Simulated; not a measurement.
Computed with an electronic-structure code on PBE0-D4/def2-TZVP structures; ΔE is electronic, products minus reactants. CBS: MP2 limit from def2 TZ/QZ plus the TZ coupled-cluster correction, frozen cores. Functionals use def2-TZVPP. For Ge outer-core shells are correlated without core-valence functions, which leaves a few kJ/mol of doubt a bond. Scalar relativity is left out up to krypton. Each species was taken in one conformer, which may not be the lowest.

Reaction (ligand exchange at a Ge–C bond): `C[CH](Cl)[GeH2][F]` + `O[SiH3]` → `[F][GeH2][O][SiH3]` + `CCCl`

`C[CH](Cl)[GeH2][F]`:

Cartesian coordinates in Å:
```
C -0.926 0.552 0.962
C 0.011 0.677 -0.214
Cl 1.415 1.730 0.180
Ge 0.813 -1.019 -0.782
F -0.527 -2.078 -1.158
H -1.318 1.528 1.256
H -0.424 0.112 1.826
H -1.767 -0.092 0.689
H -0.483 1.150 -1.063
H 1.631 -0.879 -2.071
H 1.575 -1.680 0.374
```

`O[SiH3]`:

```xyz
6

O     0.637    0.224    1.089
Si   -0.295    0.050   -0.258
H     1.434   -0.302    1.153
H     0.453    0.406   -1.494
H    -1.441    0.970   -0.081
H    -0.788   -1.348   -0.409
```

`[F][GeH2][O][SiH3]`:

Cartesian coordinates in Å:
```
F -2.144 0.985 -0.197
Ge -1.460 -0.609 -0.151
O 0.241 -0.428 -0.527
Si 1.488 0.453 0.079
H -2.100 -1.420 -1.276
H -1.642 -1.114 1.284
H 1.561 1.779 -0.584
H 1.317 0.653 1.545
H 2.741 -0.299 -0.174
```

`CCCl`:

```xyz
8

C     0.707   -0.337    0.151
C    -0.549    0.411   -0.214
Cl   -2.004   -0.393    0.446
H     1.576    0.179   -0.267
H     0.687   -1.353   -0.245
H     0.828   -0.393    1.234
H    -0.693    0.463   -1.293
H    -0.552    1.423    0.188
```

Problem. Is it downhill or uphill in electronic energy at CCSD(T)/CBS, and by how much? (An estimate is asked.)

Solution. The calculation gave: Downhill: ΔE = -0.69 eV.

Problem. What do these levels give: ωB97M-V, B2PLYP, PBE0, HF/def2-TZVPP, MP2/def2-QZVPP, CCSD/CBS(def2)? (Best estimate.)

Solution. The program gave: ωB97M-V -0.71, B2PLYP -0.79, PBE0 -0.70, HF/def2-TZVPP -1.01, MP2/def2-QZVPP -0.70, CCSD/CBS(def2) -0.72 eV.

Largest T1 diagnostic among the species: 0.012.

The D4 term adds +0.04 eV with B3LYP and +0.02 eV with PBE0; it sums over pairs of atoms, weighted by their polarisabilities, and B3LYP, whose exchange is more repulsive, gets the larger term. From PBE to PBE0 (25 % exact exchange), in def2-TZVPP and without D4, ΔE moves by −0.05 eV. In def2-TZVPP, CCSD(T) changes the Hartree–Fock value by +0.27 eV (the triples alone add +0.03 eV) and MP2 changes it by +0.30 eV.

B3LYP here is the variant with VWN-RPA as its local correlation; programs differ in this.

Wall-clock times of runs on species here (6 to 11 atoms): PBE0-D4/def2-TZVPP single point (4 runs), 1 to 6.5 s each on 2 to 4 threads; B97M-V/def2-TZVPP single point (3 runs), 3.5 to 8 s each on 2 to 4 threads; wB97M-V/def2-TZVPP single point (4 runs), 3.9 to 21 s each on 2 to 4 threads; PBE0-D4/def2-TZVP relaxation (4 runs), 6 to 87 s each on 2 to 4 threads, plus one NVIDIA H100 GPU for one of the runs; CCSD(T)/def2-TZVPP single point (4 runs), 3.8 s to 2 min each on 2 to 4 threads, plus one NVIDIA H100 GPU for one of the runs; PBE0-D4/def2-TZVP vibrational analysis (3 runs), 22 to 96 s each on 2 to 4 threads. They ran on AMD EPYC 7R13 or Arm Neoverse V1 (where recorded). Some hosts and some GPUs were shared, so the times are rough. The program was a development build.
